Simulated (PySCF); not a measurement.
CH6AlClSi, SMILES [CH3][Al]([SiH3])[Cl].

The structure is a stationary point at r2SCAN-D4/def2-SVP.

Two levels are set side by side: PBE/def2-TZVP (PySCF) and B3LYP/def2-TZVP (PySCF). Same geometry, gas phase. Differences are taken from unrounded values.

```csv
quantity,PBE
orbital gap (eV),4.08
highest occupied level (eV),-6.46
lowest empty level (eV),-2.38
dipole moment (D),1.77
mean polarisability (bohr³),85.7
```

### Question
These are the PBE values. What does B3LYP give? (The exact figures need the calculation; the answer reports its results.)

### Answer

```csv
quantity,B3LYP,PBE minus B3LYP
orbital gap (eV),5.57,-1.49
highest occupied level (eV),-7.38,0.92
lowest empty level (eV),-1.81,-0.57
dipole moment (D),1.81,-0.03
mean polarisability (bohr³),82.7,3.0
```

Without exact exchange PBE keeps part of each electron's self-repulsion, which lifts occupied levels and narrows the gap. PBE's more diffuse valence density responds more strongly to a field. Differences between two approximate levels are no errors against the true value.

Rough cost on one machine, each run with all the roots and properties that it gave: B3LYP against PBE within a factor of 2.
